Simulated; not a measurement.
Cu(IH)(OH) (C3H5CuN2O). Charge 0, multiplicity 1. Geometry r2SCAN-D4/def2-SVP.

```csv
atom,x (Å),y (Å),z (Å)
Cu1,-1.913,-0.836,0.504
C2,-0.262,-0.136,0.107
N3,0.889,-0.185,0.846
C4,1.951,0.456,0.236
C5,1.472,0.936,-0.946
N6,0.140,0.567,-0.996
H7,0.927,-0.649,1.746
H8,2.941,0.518,0.680
H9,1.961,1.499,-1.737
H10,-0.496,0.779,-1.755
O11,-3.463,-1.552,0.990
H12,-4.146,-1.396,0.325
```

(1) Estimate the orbital energies around the gap (eV) with LDA (SPW92)/def2-TZVP, PBE-D4/def2-TZVPD, r2SCAN-D4/def2-TZVP, PBE0-D4/def2-SVP, r2SCAN0-D4/def2-TZVPD.

Answers

(1) 
```json
{"orbital": "HOMO−13", "LDA (SPW92)/def2-TZVP": "-11.85", "PBE-D4/def2-TZVPD": "-11.72", "r2SCAN-D4/def2-TZVP": "-12.09", "PBE0-D4/def2-SVP": "-13.32", "r2SCAN0-D4/def2-TZVPD": "-13.76"}
{"orbital": "HOMO−12", "LDA (SPW92)/def2-TZVP": "-11.77", "PBE-D4/def2-TZVPD": "-11.67", "r2SCAN-D4/def2-TZVP": "-12.04", "PBE0-D4/def2-SVP": "-13.32", "r2SCAN0-D4/def2-TZVPD": "-13.69"}
{"orbital": "HOMO−11", "LDA (SPW92)/def2-TZVP": "-11.50", "PBE-D4/def2-TZVPD": "-11.43", "r2SCAN-D4/def2-TZVP": "-11.78", "PBE0-D4/def2-SVP": "-13.07", "r2SCAN0-D4/def2-TZVPD": "-13.40"}
{"orbital": "HOMO−10", "LDA (SPW92)/def2-TZVP": "-9.95", "PBE-D4/def2-TZVPD": "-9.86", "r2SCAN-D4/def2-TZVP": "-10.04", "PBE0-D4/def2-SVP": "-10.83", "r2SCAN0-D4/def2-TZVPD": "-11.54"}
{"orbital": "HOMO−9", "LDA (SPW92)/def2-TZVP": "-8.64", "PBE-D4/def2-TZVPD": "-8.59", "r2SCAN-D4/def2-TZVP": "-8.83", "PBE0-D4/def2-SVP": "-9.73", "r2SCAN0-D4/def2-TZVPD": "-10.32"}
{"orbital": "HOMO−8", "LDA (SPW92)/def2-TZVP": "-8.59", "PBE-D4/def2-TZVPD": "-8.43", "r2SCAN-D4/def2-TZVP": "-8.67", "PBE0-D4/def2-SVP": "-9.55", "r2SCAN0-D4/def2-TZVPD": "-10.08"}
{"orbital": "HOMO−7", "LDA (SPW92)/def2-TZVP": "-7.19", "PBE-D4/def2-TZVPD": "-7.02", "r2SCAN-D4/def2-TZVP": "-7.13", "PBE0-D4/def2-SVP": "-8.15", "r2SCAN0-D4/def2-TZVPD": "-8.57"}
{"orbital": "HOMO−6", "LDA (SPW92)/def2-TZVP": "-6.39", "PBE-D4/def2-TZVPD": "-6.27", "r2SCAN-D4/def2-TZVP": "-6.36", "PBE0-D4/def2-SVP": "-7.20", "r2SCAN0-D4/def2-TZVPD": "-7.92"}
{"orbital": "HOMO−5", "LDA (SPW92)/def2-TZVP": "-6.28", "PBE-D4/def2-TZVPD": "-6.14", "r2SCAN-D4/def2-TZVP": "-6.20", "PBE0-D4/def2-SVP": "-7.11", "r2SCAN0-D4/def2-TZVPD": "-7.65"}
{"orbital": "HOMO−4", "LDA (SPW92)/def2-TZVP": "-5.49", "PBE-D4/def2-TZVPD": "-5.30", "r2SCAN-D4/def2-TZVP": "-5.36", "PBE0-D4/def2-SVP": "-6.78", "r2SCAN0-D4/def2-TZVPD": "-7.41"}
{"orbital": "HOMO−3", "LDA (SPW92)/def2-TZVP": "-5.48", "PBE-D4/def2-TZVPD": "-5.29", "r2SCAN-D4/def2-TZVP": "-5.36", "PBE0-D4/def2-SVP": "-6.78", "r2SCAN0-D4/def2-TZVPD": "-7.40"}
{"orbital": "HOMO−2", "LDA (SPW92)/def2-TZVP": "-5.40", "PBE-D4/def2-TZVPD": "-5.23", "r2SCAN-D4/def2-TZVP": "-5.28", "PBE0-D4/def2-SVP": "-6.38", "r2SCAN0-D4/def2-TZVPD": "-7.06"}
{"orbital": "HOMO−1", "LDA (SPW92)/def2-TZVP": "-4.83", "PBE-D4/def2-TZVPD": "-4.66", "r2SCAN-D4/def2-TZVP": "-4.64", "PBE0-D4/def2-SVP": "-5.30", "r2SCAN0-D4/def2-TZVPD": "-5.95"}
{"orbital": "HOMO", "LDA (SPW92)/def2-TZVP": "-4.39", "PBE-D4/def2-TZVPD": "-4.32", "r2SCAN-D4/def2-TZVP": "-4.33", "PBE0-D4/def2-SVP": "-4.92", "r2SCAN0-D4/def2-TZVPD": "-5.79"}
{"orbital": "LUMO", "LDA (SPW92)/def2-TZVP": "-1.47", "PBE-D4/def2-TZVPD": "-1.35", "r2SCAN-D4/def2-TZVP": "-1.07", "PBE0-D4/def2-SVP": "-0.05", "r2SCAN0-D4/def2-TZVPD": "-0.36"}
{"orbital": "LUMO+1", "LDA (SPW92)/def2-TZVP": "-1.21", "PBE-D4/def2-TZVPD": "-1.05", "r2SCAN-D4/def2-TZVP": "-0.71", "PBE0-D4/def2-SVP": "0.25", "r2SCAN0-D4/def2-TZVPD": "0.06"}
{"orbital": "LUMO+2", "LDA (SPW92)/def2-TZVP": "-0.59", "PBE-D4/def2-TZVPD": "-0.94", "r2SCAN-D4/def2-TZVP": "0.16", "PBE0-D4/def2-SVP": "0.58", "r2SCAN0-D4/def2-TZVPD": "0.11"}
{"orbital": "LUMO+3", "LDA (SPW92)/def2-TZVP": "-0.12", "PBE-D4/def2-TZVPD": "-0.60", "r2SCAN-D4/def2-TZVP": "0.64", "PBE0-D4/def2-SVP": "1.64", "r2SCAN0-D4/def2-TZVPD": "0.39"}
{"orbital": "LUMO+4", "LDA (SPW92)/def2-TZVP": "0.61", "PBE-D4/def2-TZVPD": "0.03", "r2SCAN-D4/def2-TZVP": "1.29", "PBE0-D4/def2-SVP": "1.85", "r2SCAN0-D4/def2-TZVPD": "1.04"}
{"orbital": "LUMO+5", "LDA (SPW92)/def2-TZVP": "0.95", "PBE-D4/def2-TZVPD": "0.17", "r2SCAN-D4/def2-TZVP": "2.00", "PBE0-D4/def2-SVP": "2.59", "r2SCAN0-D4/def2-TZVPD": "1.22"}
```

Cost: 5 timed runs behind this (inputs of 12 atoms) needed 1.7 to 9.5 s of wall time each (median 4.4 s), on 4 threads of Intel Xeon Platinum 8223CL. For example: PBE0-D4/def2-SVP single point, 2.1 s; r2SCAN-D4/def2-TZVP single point, 4.4 s; PBE-D4/def2-TZVPD single point, 4.7 s; r2SCAN0-D4/def2-TZVPD single point, 9.5 s. Launch command: `dft run in.yaml --threads 4 --pin off --events-out ev --progress --plain --max-ram 8704MiB`. Each time covers all that its run computed. The hosts were shared with other jobs. The program was a development build.
